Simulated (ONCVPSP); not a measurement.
## What one change does to a pseudopotential (astatine (At), ONCV)

```
Element                 : astatine
Generator               : ONCVPSP 4.0.1
Type                    : optimised norm-conserving Vanderbilt (ONCV)
Functional              : PW91
Relativity              : scalar-relativistic
Frozen core             : [Xe] 4f14 5d10
Valence charge          : 7
Reference configuration : 6s2 6p5
Partial waves           : 6s: rc 1.85 bohr, ncon 3, nbas 7, qcut 3.3 1/bohr, 1 projector; 6p: rc 1.90 bohr, ncon 3, nbas 6, qcut 3.6 1/bohr, 2 projectors, debl 0.9 Ha; d scattering state at 0.19 Ha: rc 2.00 bohr, ncon 3, nbas 6, qcut 4 1/bohr, 2 projectors, debl 0.8 Ha
Local potential         : polynomial inside 1.80 bohr (lpopt 5, dvloc0 0 Ha)
Core correction         : Teter function, fcfact 2, rcfact 1.65
```

Change: p: debl 4.7.

Cutoffs: the cutoffs (Ha) at which the residual kinetic energy of the hardest occupied pseudo-wave falls to 1 and 0.1 mHa per electron; they do not see the model core or the augmentation charge, which bear on the density cutoff. Errors are all-electron minus pseudo energies relative to the spin-unpolarised reference configuration.

Question: Predict the effect on cutoff, ghosts and configuration errors.

Answer: The potential gets neither clearly harder nor softer (32 Ha and 53 Ha → 32 Ha and 53 Ha); both files keep a bound ghost (d, s); the errors of the 3 common tests hardly move; the range in which the p phases agree widens (upper end 2.4 → at the end of the scan).

```csv
quantity,base,changed
"cutoff, loose",32 Ha,32 Ha
"cutoff, tight",53 Ha,53 Ha
bound ghosts,"s, d","s, d"
GHOST(+) flags under 300 eV,p at 70.2 eV,p at 147.6 eV
tests with a reliable result,3 of 4,3 of 4
"error for 6s2 6p4, meV [ΔE 10.54 eV]",-30,-29
"error for 6s2 6p3, meV [ΔE 29.32 eV]",-152,-149
"error for 6s2 6p2, meV [ΔE 57.03 eV]",-430,-427
s: phases at 1.88 bohr within 0.05 rad from the reference energy up to (Ha; the scan ends near 5),3.2,3.2
p: phases at 1.93 bohr within 0.05 rad from the reference energy up to (Ha; the scan ends near 5),2.4,to the end of the scan
d: phases at 2.03 bohr within 0.05 rad from the reference energy up to (Ha; the scan ends near 5),to the end of the scan,to the end of the scan
"rms error of d²Exc/dni dnj with the model core, mHa",1.22,1.22
```

 A true bound ghost makes a file unfit for plane-wave use even where its test errors are small: the radial tests pick states by their node count and pass the ghost by.

Run times: of two timed runs behind this, the shorter needed 5.1 s of wall time and the longer 6.2 s, on one thread (processor not recorded).
